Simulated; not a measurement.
`C[SiH2][Al]([F])[Cl]` + `O[Si]O` → `CO[Si]O` + `[F][Al]([SiH3])[Cl]`  (substitution at a C–Si bond)

Computed with an electronic-structure code on PBE0-D4/def2-TZVP structures; ΔE is electronic, products minus reactants. CBS: MP2 limit from def2 TZ/QZ plus the TZ coupled-cluster correction, frozen cores. This one scheme is used for every species. Functionals use def2-TZVPP. One conformer a species, not always the lowest.

`C[SiH2][Al]([F])[Cl]`:

Z-matrix (Å, degrees):
```
C
Si 1 1.877
H 1 1.092 2 110.9
H 1 1.092 2 110.9 3 119.9
H 1 1.092 2 110.4 3 -120.1
Al 2 2.437 1 113.0 3 -60.0
H 2 1.491 1 110.7 3 60.9
H 2 1.491 1 110.6 3 179.1
Cl 6 2.093 2 123.0 1 179.2
F 6 1.648 2 120.9 1 -0.9
```

`O[Si]O`:

Z-matrix (Å, degrees):
```
O
Si 1 1.642
H 1 0.964 2 117.5
O 2 1.663 1 99.4 3 0.0
H 4 0.960 2 116.1 1 180.0
```

`CO[Si]O`:

```xyz
8

C     0.482   -0.854    0.868
O    -0.221   -0.087   -0.085
Si    0.316    1.360   -0.687
O    -0.923    1.708   -1.710
H    -0.137   -0.984    1.759
H     1.425   -0.378    1.164
H     0.705   -1.838    0.451
H    -1.646    1.073   -1.758
```

`[F][Al]([SiH3])[Cl]`:

Cartesian coordinates in Å:
```
F 1.873 1.606 0.821
Al 0.335 1.023 0.778
Si -0.209 -0.853 -0.671
Cl -1.061 1.970 2.009
H 0.611 -2.036 -0.291
H 0.099 -0.503 -2.084
H -1.648 -1.206 -0.562
```

CCSD(T)/CBS gives +94.8 kJ/mol.

Another level gave +89.3 kJ/mol. Which?
A. MP2/def2-TZVPP
B. r2SCAN-D4/def2-TZVPP
C. HF/def2-TZVPP
D. B2PLYP/def2-TZVPP

D. B2PLYP 89.3, HF/def2-TZVPP 79.0, MP2/def2-TZVPP 97.9, r2SCAN-D4 93.5 kJ/mol.

Largest T1 diagnostic among the species: 0.015.

In def2-TZVPP, CCSD(T) changes the Hartree–Fock value by +11.7 kJ/mol (the triples alone add +0.7 kJ/mol) and MP2 changes it by +18.9 kJ/mol.

CCSD(T)/CBS has its own doubt, a few kJ/mol and more with outer-core shells, so smaller differences from it don't rank the levels.

Wall-clock times of runs on species here (5 to 10 atoms): PBE0-D4/def2-TZVPP single point (4 runs), 0.6 to 4.5 s each on 2 to 4 threads; r2SCAN-D4/def2-TZVPP single point (4 runs), 1.2 to 5.5 s each on 2 to 4 threads; PBE0-D4/def2-TZVP relaxation (4 runs), 5.5 to 30 s each on 2 to 4 threads; CCSD(T)/def2-TZVPP single point (4 runs), 3.7 s to 2.5 min each on 2 to 4 threads; PBE0-D4/def2-TZVP vibrational analysis (3 runs), 16 to 85 s each on 2 threads. The processor was Arm Neoverse V1 (where recorded). Some hosts were shared, and the program was a development build.
